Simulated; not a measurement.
Reactions of CH$_{6}$FNO$_{2}$Si, SMILES `NC(O)(O)[SiH2]F`.

Computed with an electronic-structure code on PBE0-D4/def2-TZVP structures; ΔE is electronic, products minus reactants. CBS: MP2 limit from def2 TZ/QZ plus the TZ coupled-cluster correction, frozen cores. This one scheme is used for every species. Functionals use def2-TZVPP. One conformer a species, not always the lowest.

```csv
reaction,B2PLYP (kJ/mol),CCSD(T)/CBS(def2) (kJ/mol)
`NC(O)(O)[SiH2]F` + `CO[SiH](O)F` → `CO[SiH](F)O[SiH2]F` + `NC(O)O`,-161,-160
`NC(O)(O)[SiH2]F` + `C=N` → `C=N[SiH2]F` + `NC(O)O`,-88,-82
`NC(O)(O)[SiH2]F` + `[SiH3]P` → `F[SiH2]P[SiH3]` + `NC(O)O`,-54,-57
`NC(O)(O)[SiH2]F` + `[SiH3]N[SiH3]` → `F[SiH2]N([SiH3])[SiH3]` + `NC(O)O`,-108,-112
`NC(O)(O)[SiH2]F` + NH₃ → `NC(N)(O)O` + `F[SiH3]`,1,3
`NC(O)(O)[SiH2]F` + `OBO` → `OB(O)[SiH2]F` + `NC(O)O`,2,3
`NC(O)(O)[SiH2]F` + `C#CO` → `C#CO[SiH2]F` + `NC(O)O`,-141,-137
```

Largest T1 diagnostic: 0.013, for `OB(O)[SiH2]F`.

Wall times of runs on species here: PBE0-D4/def2-TZVP vibrational analysis (14 runs), 7.5 s to 4.3 min each. They ran on 2 to 4 threads of various AMD EPYC, Arm Neoverse and Intel Xeon processors (where recorded). Some shared hosts; development build.
